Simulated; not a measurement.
Harmonic frequencies (cm⁻¹) at PBE0-D4/def2-TZVP from the program: 67, 156, 250, 319, 377, 390, 432, 435, 512, 587, 621, 635, 677, 717, 748, 764, 837, 863, 912, 927, 946, 1100, 1251, 1284, 1473, 2185, 2208, 2218, 2221, 2232, 2241, 3013, 3093.

Q: Which molecule is it?
A. `OC[SiH]1[SiH2][SiH2]1`
B. `C1O[SiH2][SiH2][SiH2]1`
C. `[SiH3][SiH]1C[SiH2]O1`
D. `[SiH3][SiH]1OC[SiH2]1`

A: B.

Wall times of runs on species here: PBE0-D4/def2-TZVP vibrational analysis (4 runs), 2.2 to 4.6 min each. They ran on 4 threads of Arm Neoverse V2 or Intel Xeon Platinum 8375C (where recorded). Some shared hosts; development build.
